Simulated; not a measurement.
## Molecular dynamics of H12O4Si5

Input file:

```yaml
crystal:
  periodic: [false, false, false]
  atoms:
    - { symbol: Si, position_ang: [-0.635318, -0.516715, 0.176928] }
    - { symbol: O, position_ang: [-0.539672, -0.847333, 1.759691] }
    - { symbol: Si, position_ang: [-0.878597, 0.120013, 3.051856] }
    - { symbol: H, position_ang: [-2.280215, 0.345818, 3.170251] }
    - { symbol: H, position_ang: [-0.417335, -0.540547, 4.224956] }
    - { symbol: H, position_ang: [-0.221442, 1.379567, 2.941026] }
    - { symbol: O, position_ang: [0.799201, -0.094342, -0.433768] }
    - { symbol: Si, position_ang: [2.178238, -0.961143, -0.668611] }
    - { symbol: H, position_ang: [1.943816, -2.092282, -1.503086] }
    - { symbol: H, position_ang: [3.137377, -0.113863, -1.290188] }
    - { symbol: H, position_ang: [2.702154, -1.42654, 0.572636] }
    - { symbol: O, position_ang: [-1.652728, 0.724911, -0.010905] }
    - { symbol: Si, position_ang: [-2.217769, 1.45634, -1.374614] }
    - { symbol: H, position_ang: [-3.281012, 0.696439, -1.94286] }
    - { symbol: H, position_ang: [-2.706991, 2.744734, -1.020484] }
    - { symbol: H, position_ang: [-1.194202, 1.597907, -2.355886] }
    - { symbol: O, position_ang: [-1.168718, -1.844449, -0.580619] }
    - { symbol: Si, position_ang: [-1.780935, -3.238647, 0.049545] }
    - { symbol: H, position_ang: [-0.77261, -3.975838, 0.735242] }
    - { symbol: H, position_ang: [-2.845562, -2.973019, 0.958955] }
    - { symbol: H, position_ang: [-2.278281, -4.026411, -1.026066] }
basis:
  gaussian: { orbitals: STO-3G }
hamiltonian:
  xc: hf
md:
  timestep: 1.0
  n_steps: 100
  ensemble: nvt_nose_hoover
  temperature: 700.0
  initial_velocities: maxwell_boltzmann
  seed: 228267
```

Run as:

```bash
$ dft run input.yaml --threads 1 --pin off --max-ram 2048MiB --backend cpu --events-out ev --progress --plain --runs-dir out
```

It starts from a relaxed structure.

Output, in part (one step line in 4, the closing report, with atoms numbered from 0):

```
md step     0: t =     0.00 fs  T =   700.0 K  F+E_penalty+E_count = -47092.58727917 eV  E_kin = 1.719158 eV  conserved = -47090.86812119 eV  (24 SCF iters)
md step     4: t =     4.00 fs  T =   441.0 K  F+E_penalty+E_count = -47091.93229355 eV  E_kin = 1.083093 eV  conserved = -47090.84941946 eV  (25 SCF iters)
md step     8: t =     8.00 fs  T =   259.4 K  F+E_penalty+E_count = -47091.48008873 eV  E_kin = 0.637055 eV  conserved = -47090.84435661 eV  (25 SCF iters)
md step    12: t =    12.00 fs  T =   437.9 K  F+E_penalty+E_count = -47091.93364549 eV  E_kin = 1.075407 eV  conserved = -47090.86208082 eV  (25 SCF iters)
md step    16: t =    16.00 fs  T =   474.8 K  F+E_penalty+E_count = -47092.01326802 eV  E_kin = 1.166012 eV  conserved = -47090.85584684 eV  (23 SCF iters)
md step    20: t =    20.00 fs  T =   366.3 K  F+E_penalty+E_count = -47091.72863450 eV  E_kin = 0.899595 eV  conserved = -47090.84380940 eV  (23 SCF iters)
md step    24: t =    24.00 fs  T =   394.8 K  F+E_penalty+E_count = -47091.80516390 eV  E_kin = 0.969715 eV  conserved = -47090.85704863 eV  (25 SCF iters)
md step    28: t =    28.00 fs  T =   363.5 K  F+E_penalty+E_count = -47091.72254165 eV  E_kin = 0.892614 eV  conserved = -47090.85861288 eV  (25 SCF iters)
md step    32: t =    32.00 fs  T =   262.4 K  F+E_penalty+E_count = -47091.45023181 eV  E_kin = 0.644336 eV  conserved = -47090.84251278 eV  (24 SCF iters)
md step    36: t =    36.00 fs  T =   418.9 K  F+E_penalty+E_count = -47091.83279479 eV  E_kin = 1.028837 eV  conserved = -47090.85149099 eV  (24 SCF iters)
md step    40: t =    40.00 fs  T =   599.5 K  F+E_penalty+E_count = -47092.27248319 eV  E_kin = 1.472280 eV  conserved = -47090.86400604 eV  (23 SCF iters)
md step    44: t =    44.00 fs  T =   404.8 K  F+E_penalty+E_count = -47091.76066810 eV  E_kin = 0.994135 eV  conserved = -47090.84819048 eV  (25 SCF iters)
md step    48: t =    48.00 fs  T =   273.9 K  F+E_penalty+E_count = -47091.42150869 eV  E_kin = 0.672656 eV  conserved = -47090.84427537 eV  (24 SCF iters)
md step    52: t =    52.00 fs  T =   484.2 K  F+E_penalty+E_count = -47091.93957523 eV  E_kin = 1.189113 eV  conserved = -47090.86111110 eV  (24 SCF iters)
md step    56: t =    56.00 fs  T =   521.8 K  F+E_penalty+E_count = -47092.00458584 eV  E_kin = 1.281572 eV  conserved = -47090.85639114 eV  (24 SCF iters)
md step    60: t =    60.00 fs  T =   351.2 K  F+E_penalty+E_count = -47091.55093595 eV  E_kin = 0.862564 eV  conserved = -47090.84392169 eV  (25 SCF iters)
md step    64: t =    64.00 fs  T =   402.3 K  F+E_penalty+E_count = -47091.66983535 eV  E_kin = 0.987921 eV  conserved = -47090.85676001 eV  (24 SCF iters)
md step    68: t =    68.00 fs  T =   465.3 K  F+E_penalty+E_count = -47091.80724914 eV  E_kin = 1.142708 eV  conserved = -47090.86103839 eV  (25 SCF iters)
md step    72: t =    72.00 fs  T =   345.3 K  F+E_penalty+E_count = -47091.47353365 eV  E_kin = 0.848003 eV  conserved = -47090.84538598 eV  (25 SCF iters)
md step    76: t =    76.00 fs  T =   398.6 K  F+E_penalty+E_count = -47091.58904945 eV  E_kin = 0.978844 eV  conserved = -47090.85290387 eV  (25 SCF iters)
md step    80: t =    80.00 fs  T =   479.6 K  F+E_penalty+E_count = -47091.77235646 eV  E_kin = 1.177753 eV  conserved = -47090.86235329 eV  (25 SCF iters)
md step    84: t =    84.00 fs  T =   351.7 K  F+E_penalty+E_count = -47091.41907177 eV  E_kin = 0.863797 eV  conserved = -47090.84765227 eV  (25 SCF iters)
md step    88: t =    88.00 fs  T =   361.5 K  F+E_penalty+E_count = -47091.41905847 eV  E_kin = 0.887938 eV  conserved = -47090.84687457 eV  (41 SCF iters)
md step    92: t =    92.00 fs  T =   532.8 K  F+E_penalty+E_count = -47091.82667143 eV  E_kin = 1.308468 eV  conserved = -47090.86091310 eV  (24 SCF iters)
md step    96: t =    96.00 fs  T =   430.4 K  F+E_penalty+E_count = -47091.53730868 eV  E_kin = 1.057012 eV  conserved = -47090.85179389 eV  (24 SCF iters)
md step   100: t =   100.00 fs  T =   286.3 K  F+E_penalty+E_count = -47091.15155394 eV  E_kin = 0.703180 eV  conserved = -47090.84176536 eV  (42 SCF iters)
Total energy: -47091.15155394 eV, -1730.5679000783 hartree
Atom 0 at    -0.633134    -0.506590    -0.081206 Å, force    -2.100952    -1.637020     5.156225 eV/Å
Atom 1 at    -0.295012    -0.599098     1.537648 Å, force     0.969687    -0.628112    -1.319328 eV/Å
Atom 2 at    -0.669232    -0.341066     3.117644 Å, force    -2.527011    -0.003171    -3.329897 eV/Å
Atom 3 at    -2.114882    -0.150800     3.034228 Å, force     0.792035    -0.076660     0.974862 eV/Å
Atom 4 at    -0.343511    -1.354508     4.036708 Å, force     0.288461    -0.516070     0.094076 eV/Å
Atom 5 at    -0.048666     0.842296     3.424763 Å, force     0.739014     1.460062     1.061792 eV/Å
Atom 6 at     0.680999    -0.322224    -0.940556 Å, force     2.154394     0.553130    -0.233807 eV/Å
Atom 7 at     2.225243    -0.623851    -0.366424 Å, force     0.534296     0.695238    -1.486855 eV/Å
Atom 8 at     2.802449    -1.614630    -1.188454 Å, force    -0.051594    -0.587577    -0.052780 eV/Å
Atom 9 at     3.161696     0.464976    -0.500193 Å, force    -0.878905     0.060379     0.098782 eV/Å
Atom 10 at     2.229826    -1.017266     0.971223 Å, force    -0.057927    -0.360810     0.804698 eV/Å
Atom 11 at    -1.672606     0.719125    -0.196926 Å, force     1.974933    -1.429243     1.081602 eV/Å
Atom 12 at    -2.142839     1.537283    -1.475472 Å, force    -1.832728     3.922851     0.438594 eV/Å
Atom 13 at    -1.779169     1.002140    -2.684776 Å, force     0.735399    -0.512989    -1.508410 eV/Å
Atom 14 at    -3.522318     1.461008    -1.311994 Å, force    -1.312129     0.033795    -0.680234 eV/Å
Atom 15 at    -1.881600     2.999602    -1.354108 Å, force     0.349051    -1.793260    -0.363866 eV/Å
Atom 16 at    -1.315471    -1.941324    -0.403577 Å, force     0.269801     0.479836    -0.279776 eV/Å
Atom 17 at    -2.084752    -3.170486     0.371260 Å, force     0.106112     0.578182    -2.250243 eV/Å
Atom 18 at    -2.201817    -3.009726     1.745783 Å, force    -0.420876     0.305457     1.051595 eV/Å
Atom 19 at    -3.305006    -3.315539    -0.358758 Å, force    -0.309367     0.012524     0.699034 eV/Å
Atom 20 at    -1.400263    -4.372670     0.146666 Å, force     0.578308    -0.556543     0.043937 eV/Å
Dipole moment:     0.168583    -0.016288     0.162206 e Å
```

All steps were run. The conserved energy stayed within 1.3 meV per atom of its start (net change 1.3 meV per atom), so the integration is sound. The mean temperature of the second half is 41 % below the set value. A run of 0.1 ps of so small a system gives no equilibrium averages. Limits of this set-up: minimal basis.

The same pairs are bonded in the first frame and the last. Pairs count as bonded within 1.25 times the sum of covalent radii (0.12 Å more for H–H).

Last frame:

```xyz
21
Properties=species:S:1:pos:R:3
Si -0.633 -0.507 -0.081
O -0.295 -0.599 1.538
Si -0.669 -0.341 3.118
H -2.115 -0.151 3.034
H -0.344 -1.355 4.037
H -0.049 0.842 3.425
O 0.681 -0.322 -0.941
Si 2.225 -0.624 -0.366
H 2.802 -1.615 -1.188
H 3.162 0.465 -0.500
H 2.230 -1.017 0.971
O -1.673 0.719 -0.197
Si -2.143 1.537 -1.476
H -1.779 1.002 -2.685
H -3.522 1.461 -1.312
H -1.882 3.000 -1.354
O -1.315 -1.941 -0.404
Si -2.085 -3.171 0.371
H -2.202 -3.010 1.746
H -3.305 -3.316 -0.359
H -1.400 -4.373 0.147
```

Run time: 7.4 min on 1 thread of Intel(R) Xeon(R) Platinum 8488C (Sapphire Rapids), with other jobs on the host, peak memory 0.24 GiB.
